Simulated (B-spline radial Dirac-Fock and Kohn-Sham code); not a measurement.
## Ionisation of each subshell: V⁴⁺

System: V⁴⁺, [Ar] 3d1, inside a Watson sphere of charge -4 and radius 2.2 Å (a model of the Madelung potential; inside it an electron's potential energy is raised by 26.2 eV); nuclear rms radius 3.6002 fm (A = 51).

Level of theory: Dirac-Fock (average of configuration) total-energy differences with a finite nucleus, the Breit interaction including its frequency dependence, and self-energy and vacuum-polarisation corrections; a radial atomic solver. The model has no electron correlation. Energies are counted from the vacuum level.

All terms are in eV, carry their sign (relaxation lowers the binding energy) and add up to the binding energy; ⟨r⟩ is the mean radius of the orbital in the initial state.

```csv
subshell,−ε (Koopmans),relaxation,Breit,self-energy,vacuum polarisation,binding energy,⟨r⟩ (bohr)
K (1s),5552.8,-32.75,-5.24,-2.56,0.20,5512.5,0.066
L1 (2s),689.2,-10.41,-0.31,-0.24,0.02,678.3,0.306
L2 (2p1/2),582.4,-11.82,-0.54,0.04,0.00,570.1,0.271
L3 (2p3/2),575.2,-11.68,-0.33,0.02,0.00,563.2,0.274
M1 (3s),115.1,-1.52,-0.03,-0.04,0.00,113.5,0.922
M2 (3p1/2),82.03,-1.47,-0.05,0.01,0.00,80.51,0.968
M3 (3p3/2),81.07,-1.44,-0.03,0.00,0.00,79.61,0.975
"M4,5 (3d)",39.05,-1.05,0.01,0.00,0.00,38.02,1.076
```

For the deepest level, K (1s), the Breit terms make up -0.095 % of the binding energy, QED -0.043 % and orbital relaxation -0.594 %.

Spin-orbit splittings: 2p 6.90 eV, 3p 0.91 eV.

Values without a named source are computed, but for edge energies of neutral atoms, which are taken from tables.
